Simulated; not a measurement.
Consider the cleavage of the Al–Al bond: `[BH2][AlH][AlH][CH3]` + `NBO` → `[CH3][AlH][O]BN` + `[BH2][AlH2]`.

Computed with an electronic-structure code on PBE0-D4/def2-TZVP structures; ΔE is electronic, products minus reactants. CCSD(T)/CBS is the MP2 limit (def2-TZVPP, def2-QZVPP) plus CCSD(T) − MP2 in def2-TZVPP, frozen cores. This one scheme is used for every species. DFT in def2-TZVPP. B3LYP here is the variant with VWN-RPA as its local correlation; programs differ in this. Each species was taken in one conformer, which may not be the lowest.

| species | B3LYP energy (Eh) |
| --- | --- |
| `[BH2][AlH][AlH][CH3]` | -552.05346 |
| `NBO` | -157.40642 |
| `[CH3][AlH][O]BN` | -439.85424 |
| `[BH2][AlH2]` | -269.65958 |

(1) Work out ΔE.

Largest T1 diagnostic among the species: 0.013.

Answers

(1) ΔE = (-439.85424) + (-269.65958) − (-552.05346) − (-157.40642) = -0.05394 Eh = -141.6 kJ/mol. CCSD(T)/CBS gives -138.9 kJ/mol.

In def2-TZVPP, CCSD(T) changes the Hartree–Fock value by +21.0 kJ/mol (the triples alone add +3.0 kJ/mol) and MP2 changes it by +9.1 kJ/mol. From PBE to PBE0 (25 % exact exchange), in def2-TZVPP and without D4, ΔE moves by −7.9 kJ/mol.

Wall-clock times of runs on species here: CCSD(T)/def2-QZVPP single point (2 runs), 6.5 s to 3.7 min each. They ran on 2 threads of Intel Xeon Platinum 8488C (where recorded), plus one NVIDIA H100 GPU for one of the runs. Some shared hosts and GPUs; development build.
